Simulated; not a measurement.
Values are calculated unless marked as measured or tabulated.
Coulomb parameter of the 5f shell of the californium ion Cf+ in the model configuration [Rn] 5f9 7s1 7p1, as a second difference U = [E(n + 0.5) + E(n - 0.5) - 2 E(n)] / (0.5)^2 with all orbitals relaxed. "Bare": the charge of the atom changes with n. "Screened": the 7p shell takes up the change at fixed total charge, which measures U(5f,5f) + U(7p,7p) - 2 U(5f,7p). Level of theory: scalar-relativistic Kohn-Sham, r2SCAN, spin-unpolarised, spherical densities, finite nucleus; meta-GGA in the generalised Kohn-Sham scheme; Fermi nuclear charge, rms radius 5.84 fm (estimated from 0.836 A^(1/3) + 0.57 fm) (a radial shooting solver on a logarithmic mesh with Libxc functionals).

| case | configuration | E - E(n) (eV) |
|---|---|---|
| start | [Rn] 5f9 7s1 7p1 | 0.000 |
| bare +0.5 | [Rn] 5f9.5 7s1 7p1 | -7.418 |
| bare -0.5 | [Rn] 5f8.5 7s1 7p1 | 10.736 |
| screened +0.5 | [Rn] 5f9.5 7s1 7p0.5 | -4.967 |
| screened -0.5 | [Rn] 5f8.5 7s1 7p1.5 | 6.469 |

U(bare) = 13.273 eV, U(screened by 7p) = 6.009 eV, against the Slater integral F0(5f,5f) = 21.961 eV with frozen orbitals.

Run times: 5 timed runs behind this needed 0.19 to 0.2 s of wall time each (median 0.2 s), on one thread (processor not recorded).
